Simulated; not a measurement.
Polarisability of neutral dubnium, [Rn] 5f14 6d3 7s2, at imaginary frequency. All-electron calculation, scalar-relativistic Kohn-Sham, LDA (Slater exchange, VWN5 correlation), spin-unpolarised, spherical densities, finite nucleus; Fermi nuclear charge, rms radius 5.96 fm (estimated from 0.836 A^(1/3) + 0.57 fm). Program: a radial shooting solver on a logarithmic mesh with Libxc functionals. Response by self-consistent Sternheimer equations with the Hartree and adiabatic LDA kernel, the relativistic mass of each level held fixed and spin-orbit coupling left out.

| w (hartree) | alpha1(iw) (bohr^3) |
|---|---|
| 0.00266 | 80.13 |
| 0.0143 | 79.19 |
| 0.0360 | 74.81 |
| 0.0697 | 65.80 |
| 0.118 | 54.36 |
| 0.186 | 42.22 |
| 0.280 | 30.57 |
| 0.413 | 20.80 |
| 0.605 | 13.53 |
| 0.892 | 8.517 |
| 1.35 | 5.166 |
| 2.12 | 2.940 |
| 3.59 | 1.479 |
| 6.94 | 0.5773 |
| 17.5 | 0.1297 |

Static values: alpha1 = 80.16 bohr^3 (11.88 angstrom^3; uncoupled 168.0). C6 = 1010, triple-dipole C9 = 52850 atomic units. One-pole (London) frequency 4 C6 / (3 alpha1^2) = 0.209 hartree, against 0.115 for minus the highest occupied eigenvalue. Recommended static value: 42 bohr^3 (Schwerdtfeger and Nagle, 2023 table).

Beside tabulated values, note that spin-unpolarised runs miss the spin-polarisation part of the exchange energy of open shells.

Timing: the calculation behind this took 7.6 s of wall time on one thread (processor not recorded).
